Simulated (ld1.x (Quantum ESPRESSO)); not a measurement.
**LDA (PZ) PAW dataset for Cd, fully relativistic all-electron reference.**

The input file (ld1.x (Quantum ESPRESSO) 7.5):

```
&input
   title='Cd', zed=48., rel=2, dft='PZ', iswitch=3,
   config='[Kr] 4d10 5s1.5 5p0.5', rel_dist='average',
   nld=5, rlderiv=4.35, eminld=-3.0, emaxld=5.0, deld=0.02
 /
 &inputp
   pseudotype=3, lpaw=.true., tm=.true., lloc=-1, rcloc=1.30,
   nlcc=.true., new_core_ps=.true., rcore=0.85,
   which_augfun='PSQ', rmatch_augfun_nc=.true.,
   file_pseudopw='Cd.UPF', file_wfcaegen='ae.wfc', file_wfcncgen='nc.wfc', file_beta='beta', file_chi='chi', file_wfcusgen='us.wfc'
 /
6
5S  1  0   1.50   0.00  1.95  2.50  0.0
5S  1  0   0.00   0.15  1.95  2.50  0.0
5P  2  1   0.50   0.00  3.25  4.00  0.0
5P  2  1   0.00   1.30  3.25  4.00  0.0
4D  3  2  10.00   0.00  0.90  1.15  0.0
4D  3  2   0.00   0.05  0.90  1.15  0.0
 &test
   configts(1)='4d10 5s1.5 5p0.5'
 /
```

Command:

```bash
ld1.x < Cd.in > Cd.out
```

Output (shortened: banner, matrices, multipoles, cross overlaps and the repeated all-electron block are left out):

```
Program LD1 v.7.5
     --------------------------- All-electron run ----------------------------

     Cd
     dirac relativistic calculation

     atomic number is 48.00
     dft =PZ   lsd =0 sic =0 latt =0  beta=0.20 tr2=1.0E-14
     Exchange-correlation= PZ
                           (   1   1   0   0   0   0   0)
     mesh =1239 r(mesh) =  99.86297 a.u. xmin = -7.00 dx = 0.01250
     1 Ry =  13.60569312 eV, c = 137.03599908

     n l j   nl                  e(Ry)          e(Ha)          e(eV)
     Spin orbit split results
     1 0 0.5 1S 1( 2.00)     -1946.1185      -973.0593    -26478.2913
     2 0 0.5 2S 1( 2.00)      -288.9771      -144.4886     -3931.7339
     2 1 0.5 2P 1( 2.00)      -269.1841      -134.5921     -3662.4368
     2 1 1.5 2P 1( 4.00)      -255.0594      -127.5297     -3470.2595
     3 0 0.5 3S 1( 2.00)       -53.8859       -26.9430      -733.1551
     3 1 0.5 3P 1( 2.00)       -45.9438       -22.9719      -625.0973
     3 1 1.5 3P 1( 4.00)       -43.4213       -21.7106      -590.7767
     4 0 0.5 4S 1( 2.00)        -7.8488        -3.9244      -106.7888
     4 1 0.5 4P 1( 2.00)        -5.2949        -2.6475       -72.0413
     4 1 1.5 4P 1( 4.00)        -4.8612        -2.4306       -66.1399
     3 2 1.5 3D 1( 4.00)       -29.3113       -14.6557      -398.8012
     3 2 2.5 3D 1( 6.00)       -28.7982       -14.3991      -391.8192
     4 2 1.5 4D 1( 4.00)        -0.9781        -0.4891       -13.3081
     4 2 2.5 4D 1( 6.00)        -0.9263        -0.4632       -12.6033
     5 0 0.5 5S 1( 1.50)        -0.4875        -0.2437        -6.6323
     5 1 0.5 5P 1( 0.17)        -0.1465        -0.0732        -1.9927
     5 1 1.5 5P 1( 0.33)        -0.1309        -0.0654        -1.7807
     Averaged results
     1 0     1S 1( 2.00)     -1946.1185      -973.0593    -26478.2913
     2 0     2S 1( 2.00)      -288.9771      -144.4886     -3931.7339
     2 1     2P 1( 6.00)      -259.7676      -129.8838     -3534.3186
     3 0     3S 1( 2.00)       -53.8859       -26.9430      -733.1551
     3 1     3P 1( 6.00)       -44.2621       -22.1311      -602.2169
     4 0     4S 1( 2.00)        -7.8488        -3.9244      -106.7888
     4 1     4P 1( 6.00)        -5.0058        -2.5029       -68.1070
     3 2     3D 1(10.00)       -29.0034       -14.5017      -394.6120
     4 2     4D 1(10.00)        -0.9470        -0.4735       -12.8852
     5 0     5S 1( 1.50)        -0.4875        -0.2437        -6.6323
     5 1     5P 1( 0.50)        -0.1361        -0.0680        -1.8514

     final scf error:  8.3E-15 reached in  24 iterations

     Etot =  -11181.804884 Ry,   -5590.902442 Ha, -152136.205807 eV

     Ekin =   11722.589207 Ry,    5861.294604 Ha,  159493.951362 eV
     Encl =  -27136.468372 Ry,  -13568.234186 Ha, -369210.461107 eV
     Eh   =    4531.132708 Ry,    2265.566354 Ha,   61649.201121 eV
     Exc  =    -299.058427 Ry,    -149.529214 Ha,   -4068.897184 eV

     normalization and overlap integrals

     s(1S/1S) =  1.000000  <r> =   0.0304  <r2> =    0.0013  r(max) =   0.0198
     s(2S/2S) =  1.000000  <r> =   0.1314  <r2> =    0.0204  r(max) =   0.1112
     s(2P/2P) =  1.000000  <r> =   0.1113  <r2> =    0.0152  r(max) =   0.0866
     s(2P/2P) =  1.000000  <r> =   0.1164  <r2> =    0.0165  r(max) =   0.0899
     s(3S/3S) =  1.000000  <r> =   0.3587  <r2> =    0.1473  r(max) =   0.3259
     s(3P/3P) =  1.000000  <r> =   0.3499  <r2> =    0.1424  r(max) =   0.3100
     s(3P/3P) =  1.000000  <r> =   0.3609  <r2> =    0.1513  r(max) =   0.3218
     s(4S/4S) =  1.000000  <r> =   0.8785  <r2> =    0.8755  r(max) =   0.7916
     s(4P/4P) =  1.000000  <r> =   0.9383  <r2> =    1.0100  r(max) =   0.8322
     s(4P/4P) =  1.000000  <r> =   0.9701  <r2> =    1.0799  r(max) =   0.8533
     s(3D/3D) =  1.000000  <r> =   0.3329  <r2> =    0.1320  r(max) =   0.2635
     s(3D/3D) =  1.000000  <r> =   0.3364  <r2> =    0.1347  r(max) =   0.2668
     s(4D/4D) =  1.000000  <r> =   1.2755  <r2> =    1.9842  r(max) =   0.9790
     s(4D/4D) =  1.000000  <r> =   1.2964  <r2> =    2.0535  r(max) =   0.9913
     s(5S/5S) =  1.000000  <r> =   2.8270  <r2> =    9.2373  r(max) =   2.2906
     s(5P/5P) =  1.000000  <r> =   4.0903  <r2> =   20.0108  r(max) =   3.0919
     s(5P/5P) =  1.000000  <r> =   4.3003  <r2> =   22.1242  r(max) =   3.2505

     ------------------------ End of All-electron run ------------------------

     --------------------- Generating PAW atomic setup --------------------

      Generating local potential from pseudized AE potential:
      Matching radius rcloc =   1.3000

      Local pseudo, rcloc= 1.289 Estimated cut-off energy=    15.19 Ry

      Computing core charge for nlcc:

       r > 0.85 : true rho core
      Core charge pseudized with two Bessel functions
      Integrated core pseudo-charge :  11.30

     Fully relativistic calculation: |psi|^2

     Wfc 5S LC norm =  0.99995188 SC norm =  0.00004777 missing  0.00000035
     Speed at rcutus      0.481 a.u.,  v/c =  0.003512,  (v/c)^2 =  0.00001234

     Wfc 5P LC norm =  0.99997830 SC norm =  0.00002162 missing  0.00000008
     Speed at rcutus      0.224 a.u.,  v/c =  0.001634,  (v/c)^2 =  0.00000267

     Wfc 5P LC norm =  0.99998056 SC norm =  0.00001806 missing  0.00000137
     Speed at rcutus      0.232 a.u.,  v/c =  0.001695,  (v/c)^2 =  0.00000287

     Wfc 4D LC norm =  0.99975488 SC norm =  0.00024512 missing  0.00000000
     Speed at rcutus      2.293 a.u.,  v/c =  0.016732,  (v/c)^2 =  0.00027995

     Wfc 4D LC norm =  0.99976144 SC norm =  0.00023855 missing  0.00000001
     Speed at rcutus      2.294 a.u.,  v/c =  0.016743,  (v/c)^2 =  0.00028032
      Wfc-us  5S rcutus= 2.469  Estimated cut-off energy=     7.46 Ry
      Wfc-us  5S rcutus= 2.469  Estimated cut-off energy=     8.62 Ry
      Wfc-us  5P rcutus= 3.970  Estimated cut-off energy=     4.91 Ry
      Wfc-us  5P rcutus= 3.970  Estimated cut-off energy=     4.88 Ry
      Wfc-us  5P rcutus= 3.970  Estimated cut-off energy=    10.45 Ry
      Wfc-us  5P rcutus= 3.970  Estimated cut-off energy=    10.31 Ry
      Wfc-us  4D rcutus= 1.137  Estimated cut-off energy=    87.29 Ry
      Wfc-us  4D rcutus= 1.137  Estimated cut-off energy=    87.16 Ry
      Wfc-us  4D rcutus= 1.137  Estimated cut-off energy=    89.78 Ry
      Wfc-us  4D rcutus= 1.137  Estimated cut-off energy=    89.46 Ry

     Required augmentation: PSQ   radius:    4.000000

     Q pseudized with Bessel functions
     Expected ecutrho=     478.3561 due to l1=  2   l2=  2

     Estimated PAW energy = -372.177879 Ryd

     ------------------- End of pseudopotential generation -------------------

     Computing logarithmic derivative in   4.36042
     Computing logarithmic derivative in   4.36042
     Computing the partial wave expansion
     R is outside the sphere for l=    0 j= 0.50
     R is outside the sphere for l=    0 j= 0.50
     R is outside the sphere for l=    1 j= 0.50
     R is outside the sphere for l=    1 j= 0.50
     R is outside the sphere for l=    1 j= 1.50
     R is outside the sphere for l=    1 j= 1.50
     R is outside the sphere for l=    2 j= 1.50
     R is outside the sphere for l=    2 j= 1.50
     R is outside the sphere for l=    2 j= 2.50
     R is outside the sphere for l=    2 j= 2.50

     ---------------------- Testing the pseudopotential ----------------------

     Cd
     dirac relativistic calculation

     atomic number is 48.00   valence charge is 12.00
     dft = SLA  PZ   NOGX NOGC   lsd =0 sic =0 latt =0  beta=0.20 tr2=1.0E-14
     mesh =1239 r(mesh) =  99.86297 xmin = -7.00 dx = 0.01250

     n l  j  nl             e AE (Ry)       e PS (Ry)    De AE-PS (Ry)
     3 2 1.5 4D   1( 4.00)       -0.97813       -0.97812       -0.00002
     3 2 2.5 4D   1( 6.00)       -0.92633       -0.92636        0.00004
     1 0 0.5 5S   1( 1.50)       -0.48746       -0.48747        0.00000
     2 1 0.5 5P   1( 0.17)       -0.14646       -0.14646       -0.00000
     2 1 1.5 5P   1( 0.33)       -0.13088       -0.13088        0.00000

     eps = 1.2E-15  iter =  4

     Etot =  -11181.804884 Ry,   -5590.902442 Ha, -152136.205807 eV
     Etotps =  -372.177982 Ry,    -186.088991 Ha,   -5063.739410 eV

     Ekin =     188.609860 Ry,      94.304930 Ha,    2566.167879 eV
     Encl =    -348.561553 Ry,    -174.280776 Ha,   -4742.421518 eV
     Ehrt =      86.832111 Ry,      43.416055 Ha,    1181.411054 eV
     Ecxc =    -299.058401 Ry,    -149.529200 Ha,   -4068.896824 eV
     (Ecc =     -20.723963 Ry,     -10.361981 Ha,    -281.963880 eV)

     ---------------------- End of pseudopotential test ----------------------
```

Generation and configuration tests took about 5.1 s on one core of a shared server CPU.
